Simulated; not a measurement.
Harmonic frequencies (cm⁻¹) at PBE0-D4/def2-TZVP from the program: 52, 146, 161, 182, 210, 236, 301, 339, 594, 628, 694, 755, 769, 818, 900, 908, 941, 1174, 1275, 1442, 1447, 2591, 2675, 3045, 3126, 3139, 3912.

Each molecule was computed in one conformer, which needn't be the lowest.

**Question.** Which molecule is it?
A. `OCB[SiH2]F`
B. `BC[SiH](O)F`
C. `B[SiH2]C(O)F`
D. `B[Si](C)(O)F`

**Answer.** D.

Wall times of runs on species here: PBE0-D4/def2-TZVP vibrational analysis (4 runs), 1.9 to 2.2 min each. They ran on 4 threads of Arm Neoverse V1 or Arm Neoverse V2. Shared hosts; development build.
